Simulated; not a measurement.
# Strength of the B–Se bond: BH(CH3)2(SeH2) → BH(CH3)2 + H2Se

Species: BH(CH3)2(SeH2), singlet; BH(CH3)2, singlet; H2Se (hydrogen selenide) `[SeH2]`, singlet. 

Shapes, held fixed at every level: PBE0-D4/def2-TZVP. Flexible molecules stand in one conformer, not always the lowest. Programs: an electronic-structure code. The zero-point and thermal change to 298 K, harmonic and unscaled (PBE0-D4/def2-TZVP), is -8.5 kJ/mol.

```
                level                    kind  ΔH(298 K) (kJ/mol)  less CCSD(T)/def2-TZVPP core time (sum over the molecules)
          HF/def2-SVP            Hartree–Fock               -44.2                    -54.0                                  –
 r2SCAN-D4/def2-TZVPP                meta-GGA               +10.4                     +0.6                               37 s
r2SCAN0-D4/def2-TZVPP           global hybrid                +8.9                     -0.9                               36 s
   wB97X-V/def2-TZVPP  range-separated hybrid                +2.9                     -6.9                               56 s
     CCSD(T)/def2-SVP   coupled cluster or CI                +5.9                     -3.9                               48 s
        CCSD/def2-SVP   coupled cluster or CI                -0.5                    -10.3                                  –
   CCSD(T)/def2-TZVPP   coupled cluster or CI                +9.8                      0.0                             21 min
```

The highest level, CCSD(T)/def2-TZVPP, gives ΔH(298 K) = +9.8 kJ/mol; the levels span -44.2 to +10.4. They disagree on the sign: 5 of 7 are positive. Both fragments are taken as closed shells, so no electrons are unpaired. The column of differences is taken from that level and isn't an error. No measured value is set beside it here. Relativity is left out for Se. Outer-core shells of Se are correlated in most correlated rows, in sets that cover them unevenly. Core time is wall time times threads, on shared x86 and Arm servers, and rough.

Wall times with 3 to 13 atoms in the input: CCSD(T)/def2-SVP single point (3 runs), 0.51 to 11 s each; r2SCAN-D4/def2-TZVPP single point (3 runs), 1.3 to 6.5 s each; r2SCAN0-D4/def2-TZVPP single point (3 runs), 1.3 to 6 s each; wB97X-V/def2-TZVPP single point (3 runs), 1.3 to 9.5 s each; CCSD(T)/def2-TZVPP single point (3 runs), 1.4 s to 4.9 min each; PBE0-D4/def2-TZVP vibrational analysis (3 runs), 4.5 s to 3.4 min each. They ran on 2 to 4 threads of AMD EPYC 7R13 or Arm Neoverse V1 (where recorded). This isn't a like-for-like benchmark. Some hosts were shared, and the program was a development build.
